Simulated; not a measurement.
The first iterations of a band of C$_{2}$H$_{7}$AsBF (12 atoms, charge 0, multiplicity 1).

Level of theory: RKS PBE0-D4/def2-SVP.

```json
{
 "movable images": "9",
 "climbing image": "yes",
 "spring": "5.0 eV/Å²",
 "optimiser": "quadratic models (default)",
 "start path": "IDPP",
 "force threshold": "0.05 eV/Å",
 "iteration limit": "46",
 "end points": "relaxed"
}
```

First end point:

```xyz
12
Properties=species:S:1:pos:R:3
B -0.690 0.967 -0.556
C 0.471 0.081 -0.069
C 0.880 -0.027 1.377
F 1.589 0.033 -0.865
As -0.722 -1.525 -0.626
H -1.562 1.255 0.230
H -0.688 1.400 -1.681
H 1.465 0.864 1.654
H 1.504 -0.915 1.558
H -0.001 -0.072 2.032
H -1.938 -0.639 -0.956
H -0.229 -1.477 -2.064
```

Last end point:

```xyz
12
Properties=species:S:1:pos:R:3
B -0.637 1.008 -0.647
C 0.548 0.134 -0.203
C 0.934 -0.087 1.237
F 1.686 0.229 -0.973
As -0.486 -1.474 -0.971
H -1.574 1.159 0.099
H -0.594 1.554 -1.722
H 1.514 0.784 1.581
H 1.565 -0.980 1.364
H 0.045 -0.177 1.876
H -1.449 -0.594 -1.786
H -1.476 -1.610 0.179
```

| iteration | highest image above the first end (eV) | largest band force component (eV/Å) |
| --- | --- | --- |
| 1 | 2.728 | 2.380 |
| 2 | 2.234 | 0.806 |
| 3 | 1.935 | 0.526 |
| 4 | 1.607 | 0.505 |
| 5 | 1.563 | 1.736 |
| 6 | 1.549 | 0.888 |
| 7 | 1.435 | 0.835 |

Task: Does the band converge within its limit, and where does its top end?

Result: The run converged. It ended after 21 iterations with the highest image 0.878 eV above the first end. The profile has 2 maxima (images 2, 6) with wells between them (image 4): this band takes more than one step, which may be the mechanism or a detour left from its start path. A vibrational analysis at the climbing image gives one clearly imaginary mode, 527i cm⁻¹: a first-order saddle point.

The run took 23 min on 2 CPU threads of a shared host.
